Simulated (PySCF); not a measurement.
B(H)3(PH3) anion (BH₆P), SMILES B.P (of its parts, which are bonded in the computed structure), charge -1, multiplicity 2. Atoms are numbered in the order given.

```xyz
8

B     -1.3819     0.0318     0.0000
H     -1.7362     0.6182     1.0204
H     -1.7746    -1.1387     0.0000
H     -1.7362     0.6182    -1.0204
P      0.6143    -0.0729     0.0000
H      0.9140    -0.2134     1.5357
H      0.9140    -0.2134    -1.5357
H      1.1139     1.2635     0.0000
```
Charge -1, spin multiplicity 2.

The structure is a stationary point at B3LYP-D3(BJ)/def2-SVPD. The multiplicity is an assumed one; other spin states were not compared. The isomer is the one that the SMILES or the coordinates give; other isomers of the formula were not compared.

Two levels are set side by side: PBE/pcH-1 (PySCF) and B3LYP/pcH-1 (PySCF). Contact hyperfine couplings, same geometry. Differences are taken from unrounded values.

```csv
quantity,B3LYP,PBE,PBE minus B3LYP
"A(iso) of 11B, atom B1 (MHz)",-6.4,-6.1,0.3
"A(iso) of 1H, atom H2 (MHz)",5.2,4.5,-0.7
"A(iso) of 1H, atom H3 (MHz)",14.9,15.3,0.5
"A(iso) of 1H, atom H4 (MHz)",5.2,4.5,-0.7
"A(iso) of 31P, atom P5 (MHz)",1692.5,1592.5,-100.0
"A(iso) of 1H, atom H6 (MHz)",451.9,413.4,-38.5
"A(iso) of 1H, atom H7 (MHz)",451.9,413.4,-38.5
"A(iso) of 1H, atom H8 (MHz)",-25.6,-24.2,1.4
```

Rough cost on one machine, each run with all the roots and properties that it gave: B3LYP against PBE within a factor of 2.
